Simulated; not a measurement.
Reactions of `O[SiH2][SnH2][OH]`.

Calculated with an electronic-structure code (gas phase, PBE0-D4/def2-TZVP geometries, no zero-point term in ΔE). CBS: MP2 limit from def2 TZ/QZ plus the TZ coupled-cluster correction, frozen cores. This one scheme is used for every species. Elements past krypton have def2 core potentials. For Br, Ge, Sn outer-core shells are correlated without core-valence functions, which leaves a few kJ/mol of doubt a bond. Scalar relativity is left out up to krypton. Each species was taken in one conformer, which may not be the lowest.

Order these by ΔE at CCSD(T)/CBS, lowest first. (Best estimate.)
A. `O[SiH2][SnH2][OH]` + HBr → `[OH][SnH2][Br]` + silanol
B. `O[SiH2][SnH2][OH]` + `CO[SiH](O)S` → `CO[SiH](O)[SiH2]O` + `[OH][SnH2][SH]`
C. `O[SiH2][SnH2][OH]` + `N[BH][GeH3]` → `O[SiH2][BH][GeH3]` + `[NH2][SnH2][OH]`
D. `O[SiH2][SnH2][OH]` + H₂ → `[OH][SnH3]` + silanol
E. `O[SiH2][SnH2][OH]` + `N[SiH](O)Cl` → `O[SiH2]N[SiH](O)Cl` + `[OH][SnH3]`
F. `O[SiH2][SnH2][OH]` + `CCCF` → `[OH][SnH2][F]` + `CCC[SiH2]O`
G. `O[SiH2][SnH2][OH]` + `NC=O` → `O=C[NH][SnH2][OH]` + silanol

F (-1.31 eV), A (-1.04 eV), E (-0.58 eV), G (-0.27 eV), D (0.00 eV), B (+0.33 eV), C (+1.86 eV).

Largest T1 diagnostic: 0.016, for `O=C[NH][SnH2][OH]`.

Wall times of runs on species here: PBE0-D4/def2-TZVP vibrational analysis (14 runs), 0.15 s to 2.2 min each. They ran on 2 to 4 threads of various AMD EPYC, Arm Neoverse and Intel Xeon processors (where recorded). Some shared hosts; development build.
